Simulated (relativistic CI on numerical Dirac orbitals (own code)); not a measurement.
**One change at a time: Bk61+**

Base calculation: Dirac-Coulomb-Breit CI, separate exchange-only KLI orbitals for each configuration, model QED, unscaled Slater integrals.

Configurations in the expansion (outside the closed core [Ar] 3d10): 4s2 4p6, 4s2 4p5 4d, 4s2 4p5 4f, 4s 4p6 4d, 4s 4p6 4f, 4s2 4p5 5s, 4p6 4d 4f, 4p6 4d2, 4p5 4d3, 4p5 4d2 4f, 4p5 4d2 5s, 4p6 4f2, 4p5 4d 4f2, 4p5 4f3, 4p5 4f2 5s. Double excitations out of closed p, d and f shells are left out; levels of such configurations are missing from the list, as are those of other unlisted configurations, and high levels can miss mixing partners.

Variants: (1) valence Slater integrals scaled by 0.9; (2) QED terms removed; (3) one mean potential for all configurations. Shifts of the energy above 4s2 4p6 1S_0, in eV, for the lowest level and the first level of each name with at least 55 % of one term (blank where a level changes its place among those of its configuration and J or its character, or is not in the variant):

| Level | Base | Δ(1) | Δ(2) | Δ(3) |
| --- | --- | --- | --- | --- |
| 4s2 4p6 1S_0 | 0.000 | 0.000 | 0.000 | 0.000 |
| 4s2 4p5 4d 3P°_0 | 232.539 | +1.436 | +0.930 | -0.092 |
| 4s2 4p5 4d 3P°_1 | 241.284 | +0.709 | +0.926 | -0.093 |
| 4s2 4p5 4d 3F°_4 | 318.623 | +0.746 | +0.761 | -0.092 |
| 4s2 4p5 4d 3D°_3 | 330.314 | -0.435 | +0.760 | -0.093 |
| 4s2 4p5 4d 1P°_1 | 356.485 | -2.969 | +0.764 | -0.096 |
| 4s2 4p5 4f 3D_1 | 602.355 | +1.312 | +0.982 | -0.358 |
| 4s2 4p5 4f 3D_2 | 611.127 | +0.513 | +0.963 | -0.359 |
| 4s2 4p5 4f 3G_5 | 632.328 | +0.469 | +0.872 | -0.367 |
| 4s2 4p5 4f 3F_4 | 642.468 | -0.525 | +0.872 | -0.364 |
| 4s2 4p5 4f 1D_2 | 643.530 | -0.731 | +0.884 | -0.373 |
| 4s2 4p5 4d 3F°_2 | 644.691 | +0.667 | +0.856 | -0.089 |
| 4s 4p6 4d 3D_1 | 835.678 | +0.100 | +4.478 | -0.074 |
| 4s 4p6 4d 3D_2 | 840.326 | -0.196 | +4.481 | -0.072 |

At this charge energies of transitions that change n are usually good to better than 1 %, and those within a shell (Δn = 0) to a few per cent.

Ionisation energy from the two ground configurations alone: base 4202.07 eV. The NIST ASD value (theoretical) is 4202 eV.

LS names give the leading component of a level, which can be under half, so a name can repeat, a term be missing and a line seem to break the LS rules.

Timing: 4 timed runs behind this took 1 to 1.5 s of wall time each, on one thread of Arm Neoverse V1. The hosts were shared with other jobs.
